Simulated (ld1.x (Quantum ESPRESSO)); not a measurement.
## La: TM pseudisation with PBE, scalar-relativistic reference atom.

La (Z = 57), norm-conserving Troullier–Martins (Kleinman–Bylander form), made with ld1.x (Quantum ESPRESSO) 7.5 (PBE, scalar-relativistic). Core [Kr], reference 4d10 4f0 5s2 5p6 5d1 6s2 6p0. Waves: 5s (bound): rc 1.95 bohr; 5p (bound): rc 1.60 bohr; 4d (bound): rc 1.10 bohr; 4f (bound, empty): rc 1.75 bohr. Local part: the f channel. Core correction: none.

Occupied shells without a wave of their own: 5d, 6s. They enter only through the test configuration that unscreens the potential.

(1) Estimate the cutoffs (Ry, on a coarse ladder) from which the occupation-weighted sum of valence levels, in a spherical-Bessel basis at the reference potential, stays within 10 and 1 mRy of its value at 400 Ry.

(2) What does a ghost test show?

(3) Which valence shell sets the plane-wave cutoff?

Answers

(1) 160 Ry and 260 Ry.

(2) Ghost states, extra bound levels that the all-electron valence spectrum of the same l lacks: s at -292.4 eV, p at -115.3 eV. A true bound ghost makes a file unfit for plane-wave use.

(3) 4d: its level needs 160 Ry to come within 1 mRy, against 120 Ry for 5d.

Its largest configuration-test error is +2096 meV (4d10 4f0 5s2 5p6 5d0 6s0 6p0), which is poor. 1 of 7 tests not solved or not reliable. Not counted: 4d10 4f1 5s2 5p6 5d0 6s2 6p0 (solver errors, printed error -1532 eV).

The calculation behind this took 3.8 s of wall time on one thread (processor not recorded).
